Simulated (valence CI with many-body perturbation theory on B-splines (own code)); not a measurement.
## Db XXXV: E2, M1 decay

Calculated by valence CI with perturbative core correlation (CI+MBPT): three valence electrons over a frozen Dirac-Fock core [Xe] 4f14, radial functions for each j: 9 s, 9 p, 10 d, 8 f, 5 g, 3 h, 1 i, with the one-electron correlation potential Σ1 (screened to all orders), the two-electron term Σ2, the three-electron term Σ3, Breit, model QED; selected single and double excitations, second order for the rest (own B-spline code, finite nucleus).

The last digits are not significant, and no measured levels were compared; by estimate large intervals hold to a few tenths of a per cent, small ones and those within an open d or f shell to about a per cent. Only levels of the ground parity were solved; by the run's estimate the other parity begins above the list, which can be wrong where configurations are misplaced.

Lines 1 to 50 of 53 in falling wavelength, among levels below 89.580 eV, chosen from the decays that carry over 1 % of a level's rate. Wavelengths and rates use the calculated energies. Electric multipoles are in the length gauge, E1 and E2 with the static RPA response of the core. Weak lines are less certain than strong ones. Lines between different terms over intervals too small for the method are left out, as are lines whose strength nearly cancels. The highest levels of a list are the least certain.

Levels are named by their leading jj configuration (3d3/2^4 stands for four electrons in 3d with j = 3/2), which in mixed levels can hold well under half, so a name can repeat and another be missing. Letters in brackets count levels of one name in rising energy.

| λ vac (nm) | Upper | Lower | Type | A (s⁻¹) | Branch % |
| --- | --- | --- | --- | --- | --- |
| 400.4 | (5d3/2^2 5d5/2) J=7/2 | (5d3/2^2 5d5/2) J=5/2 [a] | M1 | 1.69e+02 | 31.5 |
| 399.6 | (5d3/2^2 5d5/2) J=9/2 | (5d3/2^2 5d5/2) J=5/2 [a] | E2 | 1.06e-04 | 99.2 |
| 186.0 | (5d3/2^2 5d5/2) J=5/2 [b] | (5d3/2^2 5d5/2) J=7/2 | M1 | 1.65e+02 | 1.1 |
| 150.7 | (5d3/2^2 5d5/2) J=5/2 [b] | (5d3/2^2 5d5/2) J=3/2 | M1 | 6.48e+02 | 4.3 |
| 127.0 | (5d3/2^2 5d5/2) J=5/2 [b] | (5d3/2^2 5d5/2) J=5/2 [a] | M1 | 2.35e+02 | 1.6 |
| 62.78 | (5d5/2^3) J=3/2 | (5d3/2 5d5/2^2) J=3/2 [b] | M1 | 1.01e+04 | 2.8 |
| 62.66 | (5d3/2 5d5/2^2) J=3/2 [a] | (5d3/2^2 5d5/2) J=5/2 [b] | M1 | 8.44e+03 | 2.5 |
| 59.60 | (5d3/2 5d5/2^2) J=5/2 [a] | (5d3/2^2 5d5/2) J=5/2 [b] | M1 | 4.32e+04 | 22.9 |
| 54.64 | (5d5/2^3) J=5/2 | (5d3/2 5d5/2^2) J=3/2 [b] | M1 | 2.40e+04 | 5.7 |
| 52.51 | (5d3/2 5d5/2^2) J=5/2 [b] | (5d3/2^2 5d5/2) J=5/2 [b] | M1 | 5.05e+04 | 45.8 |
| 52.36 | (5d3/2 5d5/2^2) J=7/2 [b] | (5d3/2^2 5d5/2) J=5/2 [b] | M1 | 1.42e+04 | 16.1 |
| 52.05 | (5d3/2 5d5/2^2) J=7/2 [a] | (5d3/2^2 5d5/2) J=7/2 | M1 | 5.64e+04 | 18.8 |
| 51.36 | (5d5/2^3) J=9/2 | (5d3/2 5d5/2^2) J=11/2 | M1 | 1.24e+04 | 3.6 |
| 50.95 | (5d3/2^2 5d5/2) J=5/2 [a] | (5d3/2^3) J=3/2 | M1 | 1.71e+05 | 100.0 |
| 48.91 | (5d3/2 5d5/2^2) J=9/2 | (5d3/2^2 5d5/2) J=9/2 | M1 | 1.11e+05 | 63.2 |
| 48.89 | (5d3/2 5d5/2^2) J=9/2 | (5d3/2^2 5d5/2) J=7/2 | M1 | 6.43e+04 | 36.5 |
| 48.66 | (5d5/2^3) J=3/2 | (5d3/2 5d5/2^2) J=5/2 [b] | M1 | 1.34e+04 | 3.7 |
| 47.93 | (5d3/2^2 5d5/2) J=3/2 | (5d3/2^3) J=3/2 | M1 | 1.33e+05 | 99.8 |
| 46.91 | (5d3/2 5d5/2^2) J=3/2 [a] | (5d3/2^2 5d5/2) J=1/2 | M1 | 3.55e+04 | 10.5 |
| 46.13 | (5d5/2^3) J=9/2 | (5d3/2 5d5/2^2) J=9/2 | M1 | 1.37e+05 | 39.4 |
| 46.06 | (5d3/2 5d5/2^2) J=7/2 [a] | (5d3/2^2 5d5/2) J=5/2 [a] | M1 | 2.43e+05 | 80.9 |
| 45.46 | (5d3/2 5d5/2^2) J=1/2 | (5d3/2^2 5d5/2) J=1/2 | M1 | 2.10e+05 | 93.1 |
| 45.20 | (5d3/2^2 5d5/2) J=7/2 | (5d3/2^3) J=3/2 | E2 | 3.67e+02 | 68.5 |
| 45.16 | (5d3/2^2 5d5/2) J=1/2 | (5d3/2^3) J=3/2 | M1 | 4.96e+04 | 97.8 |
| 45.16 | (5d3/2^2 5d5/2) J=1/2 | (5d3/2^3) J=3/2 | E2 | 1.05e+03 | 2.1 |
| 45.14 | (5d3/2 5d5/2^2) J=5/2 [a] | (5d3/2^2 5d5/2) J=7/2 | M1 | 6.34e+03 | 3.4 |
| 44.26 | (5d3/2 5d5/2^2) J=3/2 [a] | (5d3/2^2 5d5/2) J=3/2 | M1 | 2.04e+05 | 60.6 |
| 44.15 | (5d3/2 5d5/2^2) J=11/2 | (5d3/2^2 5d5/2) J=9/2 | M1 | 6.88e+04 | 99.4 |
| 43.82 | (5d5/2^3) J=3/2 | (5d3/2 5d5/2^2) J=5/2 [a] | M1 | 1.13e+05 | 31.4 |
| 43.72 | (5d5/2^3) J=5/2 | (5d3/2 5d5/2^2) J=7/2 [b] | M1 | 3.89e+04 | 9.3 |
| 43.64 | (5d5/2^3) J=9/2 | (5d3/2 5d5/2^2) J=7/2 [a] | M1 | 1.93e+05 | 55.8 |
| 43.62 | (5d5/2^3) J=5/2 | (5d3/2 5d5/2^2) J=5/2 [b] | M1 | 5.94e+04 | 14.1 |
| 43.56 | (5d5/2^3) J=3/2 | (5d3/2 5d5/2^2) J=1/2 | M1 | 8.78e+04 | 24.3 |
| 42.96 | (5d3/2 5d5/2^2) J=1/2 | (5d3/2^2 5d5/2) J=3/2 | M1 | 1.35e+04 | 6.0 |
| 42.71 | (5d3/2 5d5/2^2) J=5/2 [a] | (5d3/2^2 5d5/2) J=3/2 | M1 | 1.19e+05 | 63.2 |
| 42.31 | (5d5/2^3) J=3/2 | (5d3/2 5d5/2^2) J=3/2 [a] | M1 | 1.34e+05 | 37.0 |
| 42.25 | (5d3/2 5d5/2^2) J=3/2 [b] | (5d3/2^2 5d5/2) J=5/2 [b] | M1 | 1.08e+05 | 66.1 |
| 41.96 | (5d3/2 5d5/2^2) J=3/2 [a] | (5d3/2^2 5d5/2) J=5/2 [a] | M1 | 8.75e+04 | 26.0 |
| 40.95 | (5d3/2 5d5/2^2) J=5/2 [b] | (5d3/2^2 5d5/2) J=7/2 | M1 | 5.30e+04 | 48.1 |
| 40.87 | (5d3/2 5d5/2^2) J=7/2 [b] | (5d3/2^2 5d5/2) J=9/2 | M1 | 2.93e+04 | 33.2 |
| 40.86 | (5d3/2 5d5/2^2) J=7/2 [b] | (5d3/2^2 5d5/2) J=7/2 | M1 | 3.76e+04 | 42.6 |
| 40.57 | (5d3/2 5d5/2^2) J=5/2 [a] | (5d3/2^2 5d5/2) J=5/2 [a] | M1 | 1.89e+04 | 10.0 |
| 39.69 | (5d5/2^3) J=5/2 | (5d3/2 5d5/2^2) J=5/2 [a] | M1 | 1.11e+05 | 26.4 |
| 38.44 | (5d5/2^3) J=5/2 | (5d3/2 5d5/2^2) J=3/2 [a] | M1 | 1.19e+05 | 28.5 |
| 37.15 | (5d3/2 5d5/2^2) J=5/2 [b] | (5d3/2^2 5d5/2) J=5/2 [a] | M1 | 5.18e+03 | 4.7 |
| 37.07 | (5d3/2 5d5/2^2) J=7/2 [b] | (5d3/2^2 5d5/2) J=5/2 [a] | M1 | 5.15e+03 | 5.8 |
| 36.36 | (5d3/2^2 5d5/2) J=5/2 [b] | (5d3/2^3) J=3/2 | M1 | 1.33e+04 | 89.1 |
| 36.36 | (5d3/2^2 5d5/2) J=5/2 [b] | (5d3/2^3) J=3/2 | E2 | 5.78e+02 | 3.9 |
| 35.54 | (5d5/2^3) J=5/2 | (5d3/2 5d5/2^2) J=7/2 [a] | M1 | 6.34e+04 | 15.1 |
| 34.45 | (5d3/2 5d5/2^2) J=3/2 [b] | (5d3/2^2 5d5/2) J=1/2 | M1 | 2.57e+03 | 1.6 |

Timing: the run behind this took 70 s (wall time) on one thread of Arm Neoverse V2. The host was shared, so the time is rough.
